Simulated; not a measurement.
Exchange energies: the exact (Fock) value of the Kohn-Sham orbitals and density-functional approximations, in hartree. Species: Al+ [Ne] 3s2; Ho12+ [Kr] 4d10 4f7 5s2; S+ [Ne] 3s2 3p3; Og [Rn] 5f14 6d10 7s2 7p6. All-electron calculation, non-relativistic Kohn-Sham, PBE, spin-polarised, spherical densities, point nucleus. Program: a radial shooting solver on a logarithmic mesh with Libxc functionals. Every spin shell is full or empty, so the densities are truly spherical. Functionals are evaluated on that one density, not self-consistently.

functional       Al+     Ho12+        S+        Og
exact       -17.8561  -248.412  -24.7588  -645.760
LDA          -16.353   -237.80   -22.785   -624.95
B88          -17.876   -248.63   -24.754   -645.83
RPBE         -17.897   -247.97   -24.763   -643.98
EV93         -18.169   -247.61   -25.066   -641.66
APBE         -17.997   -249.19   -24.905   -646.63
TPSS         -17.924   -247.56   -24.811   -642.28
SCAN         -17.911   -248.64   -24.827   -645.20
r2SCAN       -17.871   -248.05   -24.763   -643.82
Tao-Mo       -17.873   -246.41   -24.725   -640.30

Timing: 4 timed runs behind this needed 0.11 to 0.35 s of wall time each, on one thread (processor not recorded).
